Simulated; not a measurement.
Species: Rn3+. Configuration: [Hg] 6p3. Calculated with a radial shooting solver on a logarithmic mesh with Libxc functionals: scalar-relativistic Kohn-Sham, PBE, spin-polarised, spherical densities, point nucleus; open shells are filled with parallel spins first (spin-orbit coupling, left out, can overturn this in heavy ions).

Local quantities along the radius. ELF = 1/(1 + alpha^2) is the electron localisation function; alpha = (tau - tau_W)/tau_unif compares the Pauli kinetic energy density with that of the uniform gas (summed over spins); 4 pi r^2 rho is in e/bohr; r v_xc is r times the local exchange-correlation potential of spin up (hartree bohr); -r V(r) is the screened charge that the Kohn-Sham potential of spin up presents (atomic units). tau is taken from the large components.

r (bohr)    ELF    alpha  4 pi r^2 rho   r v_xc  -r V(r)
0.001649  0.999  0.02709         30.62  -0.1981    85.08
0.002217  0.999  0.03278         43.93  -0.2333    84.74
0.003005  0.998  0.04241         61.39  -0.2775    84.28
0.00404   0.997  0.05885         81.19  -0.3271    83.68
0.005432  0.992  0.08988         101.1  -0.3805    82.89
0.007303  0.977   0.1543         116.3  -0.4329    81.87
0.009818  0.917   0.3012         121.8  -0.4777    80.56
0.01331   0.701   0.6537         116.1  -0.5101    78.84
0.01789   0.400    1.224         108.0  -0.5314    76.72
0.02405   0.355    1.349         113.8  -0.5812    74.09
0.03234   0.580   0.8514         140.4  -0.7195    70.91
0.04348   0.741   0.5913         164.5  -0.8525    67.04
0.05892   0.615   0.7909         153.3  -0.9025    62.30
0.07922   0.355    1.348         130.5  -0.9013    56.91
0.1065    0.529   0.9442         145.5   -1.078    50.94
0.1432    0.709   0.6404         152.6   -1.238    44.41
0.1941    0.396    1.235         105.2   -1.151    37.28
0.2609    0.415    1.187         96.07   -1.255    30.31
0.3508    0.716   0.6299         106.5   -1.498    23.65
0.4717    0.524   0.9529         64.95   -1.365    17.84
0.6341    0.336    1.405         34.99   -1.202    13.20
0.8594    0.655   0.7255         27.79   -1.318    9.571
1.155     0.533   0.9352         15.87   -1.192    6.923
1.553     0.402    1.220         7.371   -1.076    5.298
2.089     0.667   0.7061         3.632   -1.075    4.478
2.808     0.690   0.6696         1.192  -0.7873    3.866
3.806     0.244    1.760        0.1621  -0.5533    3.560
5.117     0.009    10.77      0.007534  -0.3100    3.310

On this mesh the ELF has minima near r = 0.021, 0.079, 0.22, 0.63, 1.6 bohr, which separate the shells, and maxima near 0.043 (0.74), 0.14 (0.71), 0.35 (0.72), 0.86 (0.66), 2.4 (0.73).

Cost: the run behind this took 0.44 s of wall time on one thread (processor not recorded).
